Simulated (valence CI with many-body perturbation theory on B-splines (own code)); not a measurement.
Values are calculated unless marked as measured or tabulated.
## Hyperfine factors and g values of Ds94+

Level of theory: valence CI with perturbative core correlation (CI+MBPT): six valence electrons over a frozen Dirac-Fock core [Ne], a basis of 9 s, 9 p, 8 d, 6 f, 3 g, 1 h functions for each j, with the one-electron correlation potential Σ1 (screened to all orders), the two-electron term Σ2, the three-electron term Σ3, Breit, model QED; selected single and double excitations, second order for the rest, scaled by the run's own slope (own B-spline code, finite nucleus).

The last digits are not significant, and no measured levels were compared; by estimate large intervals hold to a few tenths of a per cent, small ones and those within an open d or f shell to about a per cent. Among the levels kept, up to 1600 cm⁻¹ of a level comes from second order outside the variational space, and about a tenth of that is noise between levels of different J, which matters for small intervals.

A/g_I is the dipole constant over the nuclear g factor μ/I (μ in nuclear magnetons, uniformly magnetised nucleus), B/Q the quadrupole constant per barn. Both hold the static response of the core; the bare values leave it out. Large factors of s and p1/2 electrons are usually good to 5 to 10 %; those of open d and f shells near neutrality can be off by tens of per cent, and small factors of p3/2, d and f electrons come from cancelling terms and can be off by a factor of two or in sign, in half-filled shells by more. B is blank for J = 1/2, where it vanishes, and for nearly pure S terms. Energies count from the lowest level. Levels with J = 0 are left out.

Levels are named by their leading jj configuration (3d3/2^4 stands for four electrons in 3d with j = 3/2), which in mixed levels can hold well under half, so a name can repeat and another be missing. Letters in brackets count levels of one name in rising energy.

```csv
Level,E (eV),g,A/g_I (MHz),A/g_I bare,B/Q (MHz/b),B/Q bare
(3s^2 3p1/2^2 3p3/2^2) J=2,0.0,1.303,864000,854000,48500,48000
(3s^2 3p1/2^2 3p3/2 3d3/2) J=2,396.4,1.029,665000,672000,-8760,-8390
(3s^2 3p1/2^2 3p3/2 3d3/2) J=3,410.8,1.042,663000,671000,2320000,2310000
(3s^2 3p1/2^2 3p3/2 3d3/2) J=1,412.0,1.047,658000,666000,-933000,-929000
(3s^2 3p1/2^2 3d3/2^2) J=2,810.4,0.757,467000,491000,2590,2840
(3s^2 3p1/2^2 3p3/2 3d5/2) J=4,897.3,1.222,429000,431000,2290000,2280000
(3s^2 3p1/2^2 3p3/2 3d5/2) J=2,913.7,1.190,230000,238000,-1310000,-1300000
(3s^2 3p1/2^2 3p3/2 3d5/2) J=3,941.3,1.202,374000,378000,-250000,-245000
(3s^2 3p1/2^2 3p3/2 3d5/2) J=1,961.8,1.060,-348000,-325000,290000,288000
(3s^2 3p1/2^2 3d3/2 3d5/2) J=3,1321.9,1.053,256000,270000,83800,82600
(3s^2 3p1/2^2 3d3/2 3d5/2) J=2,1339.7,1.140,196000,206000,-179000,-184000
(3s^2 3p1/2^2 3d3/2 3d5/2) J=4,1344.7,1.024,281000,297000,670000,679000
(3s^2 3p1/2^2 3d3/2 3d5/2) J=1,1350.8,1.477,-51300,-53700,125000,126000
(3s^2 3p1/2^2 3d5/2^2) J=4,1846.5,1.166,172000,181000,268000,270000
(3s^2 3p1/2^2 3d5/2^2) J=2,1864.0,1.175,171000,180000,-184000,-184000
(3s^2 3p1/2 3p3/2^3) J=1,2665.2,1.473,-5030000,-4960000,-1000000,-990000
(3s^2 3p1/2 3p3/2^3) J=2,2678.0,1.128,6790000,6700000,-2050000,-2030000
(3s 3p1/2^2 3p3/2^3) J=2,3012.6,1.404,1.31e+07,1.28e+07,-1780000,-1770000
(3s^2 3p1/2 3p3/2^2 3d3/2) J=1 [a],3029.6,1.139,-6330000,-6210000,-563000,-560000
(3s^2 3p1/2 3p3/2^2 3d3/2) J=2 [a],3042.4,1.034,2950000,2920000,-952000,-944000
(3s^2 3p1/2 3p3/2^2 3d3/2) J=3 [a],3053.1,1.029,3040000,3010000,129000,131000
(3s^2 3p1/2 3p3/2^2 3d3/2) J=1 [b],3056.6,1.080,2630000,2600000,-543000,-538000
(3s^2 3p1/2 3p3/2^2 3d3/2) J=4,3061.5,1.017,3680000,3640000,375000,382000
(3s^2 3p1/2 3p3/2^2 3d3/2) J=2 [b],3089.0,0.763,6200000,6130000,1220000,1220000
(3s^2 3p1/2 3p3/2^2 3d3/2) J=3 [b],3115.6,1.135,-635000,-612000,176000,178000
(3s^2 3p1/2 3p3/2^2 3d3/2) J=2 [c],3134.7,1.238,2770000,2740000,-336000,-338000
(3s^2 3p1/2 3p3/2^2 3d3/2) J=1 [c],3146.6,1.214,-1590000,-1550000,1210000,1200000
(3s^2 3p1/2 3p3/2^2 3d3/2) J=1 [d],3171.9,1.062,-5830000,-5720000,-968000,-956000
(3s 3p1/2^2 3p3/2^2 3d3/2) J=2 [a],3385.0,1.357,1.07e+07,1.05e+07,-622000,-624000
(3s 3p1/2^2 3p3/2^2 3d3/2) J=1 [a],3390.8,1.661,8940000,8790000,-436000,-431000
(3s 3p1/2^2 3p3/2^2 3d3/2) J=3,3401.5,1.253,8450000,8330000,12800,9120
(3s 3p1/2^2 3p3/2^2 3d3/2) J=4,3406.7,1.174,7500000,7390000,571000,575000
(3s 3p1/2^2 3p3/2^2 3d3/2) J=1 [b],3428.0,1.035,5040000,4980000,1550,-1370
(3s^2 3p1/2 3p3/2 3d3/2^2) J=2,3431.7,0.840,1820000,1810000,-1270000,-1250000
(3s^2 3p1/2 3p3/2 3d3/2^2) J=1,3445.4,0.417,-612000,-557000,446000,445000
```

The calculation behind this needed 6.9 min of wall time on one thread of Intel Xeon at 2.3 GHz. The host was shared with other jobs.
